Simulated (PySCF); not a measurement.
From one molecule to another.

First species: C₄H₁₂O₂SSi.
Cartesian coordinates in Å at the GFN2-xTB level; atoms count from 1:
```
atom  x, y, z in Å
C1    -2.0677    1.6654    0.2743
O2    -0.9834    0.8001    0.4365
Si3   -0.5953   -0.4922   -0.4839
C4    -1.9175   -1.8446   -0.4781
O5     0.6830   -1.1646    0.2563
C6     1.7499   -0.5313    0.8865
C7     2.7750    0.0312   -0.0884
S8     2.2012    1.5234   -0.9626
H9    -2.0781    2.3545    1.1199
H10   -3.0086    1.1118    0.2490
H11   -1.9702    2.2332   -0.6534
H12   -0.3024   -0.0533   -1.8504
H13   -2.1712   -2.1557    0.5311
H14   -1.5892   -2.7243   -1.0191
H15   -2.8254   -1.4883   -0.9547
H16    2.2444   -1.2885    1.5077
H17    1.3779    0.2694    1.5376
H18    3.6966    0.2836    0.4366
H19    2.9865   -0.6971   -0.8697
H20    1.7894    2.1777    0.1218
```

Second species: C5H12SSi2.
InChI=1S/C5H12SSi2/c1-4-7-6-8(3)5-2/h1,8H,5,7H2,2-3H3/t8-/m1/s1

Levels: PBE0/pcSseg-1 for HOMO energy, LUMO energy and HOMO–LUMO gap. Geometries: GFN2-xTB. Each species is one conformer at its optimised geometry, gas phase, non-relativistic unless stated. Electronic properties by PySCF.

The conformers computed, where there is a choice (atom-mapped SMILES and torsion angles):
- `[CH:1]#[C:2][SiH2:3][S:4][Si@H:5]([CH3:6])[CH2:7][CH3:8]`: C2–Si3–S4–Si5 38°, Si3–S4–Si5–C6 166°, S4–Si5–C7–C8 60°

The conformers of `CO[Si@H](C)OCCS` aren't listed.

Values for the first species:

- HOMO energy: -6.71 eV
- LUMO energy: 0.75 eV
- HOMO–LUMO gap: 7.46 eV

(1) Estimate the same properties for the second species, and the change in each.

Results:

(1) 
| property | first | second | second less first |
| --- | --- | --- | --- |
| HOMO energy | -6.71 eV | -7.14 eV | -0.43 eV |
| LUMO energy | 0.75 eV | -0.54 eV | -1.29 eV |
| HOMO–LUMO gap | 7.46 eV | 6.60 eV | -0.86 eV |

Of two timed runs behind this (PBE0/pcSseg-1 NMR shielding; inputs of 20 atoms), the shorter needed 72 s of wall time and the longer 93 s, on one thread of Arm Neoverse N1. The hosts were shared with other jobs, which can slow a run.
